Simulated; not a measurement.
`B[SiH](F)[SiH2][SiH3]` + NH₃ → `B[SiH](N)F` + disilane at 400 K and 1 bar (cleavage of the Si–Si bond).

Calculated with an electronic-structure code (gas phase, PBE0-D4/def2-TZVP geometries, no zero-point term in ΔE). CCSD(T)/CBS adds triple-zeta CCSD(T) − MP2 to the extrapolated MP2 energy (def2 sets, frozen cores). This one scheme is used for every species. One conformer a species, not always the lowest.

```tsv
species	CCSD(T)/CBS energy (Eh)	H − E (kJ/mol)	S (J/(mol·K))
`B[SiH](F)[SiH2][SiH3]`	-996.64863	239.2	467.6
NH₃	-56.50880	104.2	203.1
`B[SiH](N)F`	-471.43743	183.2	354.7
`[SiH3][SiH3]`	-581.74359	152.7	300.2
```

H − E and S are ideal-gas, rigid-rotor, harmonic terms from PBE0-D4/def2-TZVP, for one conformer and one mirror image of each species. 1 Eh = 2625.50 kJ/mol, R = 8.31446 J/(mol·K).

By hand: ΔE, ΔH, ΔS and ΔG.

ΔE = (-471.43743) + (-581.74359) − (-996.64863) − (-56.50880) = -0.02359 Eh = -61.9 kJ/mol. Δ(H − E) = 183.2 + 152.7 − 239.2 − 104.2 = -7.5, so ΔH = -69.4 kJ/mol. ΔS = 354.7 + 300.2 − 467.6 − 203.1 = -15.8 J/(mol·K). ΔG = -69.4 − 400 × (-15.8)/1000 = -63.1 kJ/mol.

By hand: the equilibrium constant, and the temperature at which ΔG would vanish if ΔH and ΔS stayed fixed.

log₁₀ K = −ΔG/(RT ln 10) = 8.2. ΔG = 0 at ΔH/ΔS = 4392 K, far beyond where these terms or the molecules hold.

ΔH outweighs TΔS. A doubt of 5 kJ/mol in ΔE shifts log₁₀ K by 0.7 here. Other conformers and mirror images would add mixing entropy, several J/(mol·K) or more a flexible species. Modes under 60 cm⁻¹, often nearly free rotors, make the harmonic entropy too high. These are equilibria of isolated gas molecules and say nothing of rates. Largest T1 diagnostic: 0.014 (customary marks: 0.02 for closed shells, 0.045 for open ones).

Wall-clock times of runs on species here (4 to 13 atoms): PBE0-D4/def2-TZVP relaxation (4 runs), 2.4 to 39 s each; PBE0-D4/def2-TZVP vibrational analysis (4 runs), 7.5 s to 2.9 min each. They ran on 2 to 4 threads of various AMD EPYC and Intel Xeon processors (where recorded). Some hosts were shared with other jobs. The program was a development build.
